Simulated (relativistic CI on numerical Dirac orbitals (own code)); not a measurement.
Computed by Dirac-Coulomb-Breit CI, KLI orbitals optimised for each configuration, QED by a radiative potential, unscaled Slater integrals (own radial code, finite nucleus).

The strongest absorption lines from the ground level of an ion, among the configurations computed and to levels below about 1440 eV (vacuum wavelength in Å, gf): 14.354 (2), 14.391 (2.5), 14.422 (3.7), 14.907 (0.074), 16.197 (0.75), 30.639 (2.8), 31.093 (1.4), 33.065 (0.21).

(1) Which ion is it?
A. Lr⁶⁸⁺
B. Lr⁷⁰⁺
C. Lr⁶⁶⁺
D. Pa⁵⁶⁺

## Answers

(1) A. Lr⁶⁸⁺ has 35 electrons and the ground level 4s²4p⁵ ²P°3/2; the strongest line goes to 4s²4p⁴4d ²D5/2. The pattern of lines fixes the number of electrons, and along that sequence the line energies rise steadily with the charge (about as its square where n changes within one kind of shell, about linearly where n is kept but much faster in heavy ions where fine structure, which grows about as Z⁴, sets the gap, and irregularly where shells cross), which fixes Z. Configurations outside the model, such as inner-shell arrays, can give stronger lines. At this charge energies of transitions that change n are usually good to better than 1 %, and those within a shell (Δn = 0) to a few per cent.

LS names give the leading component of a level, which can be under half, so a name can repeat, a term be missing and a line seem to break the LS rules.

Timing: the calculation behind this took 1.4 s of wall time on one thread of Arm Neoverse V2. The host was shared with other jobs, which can slow a run.
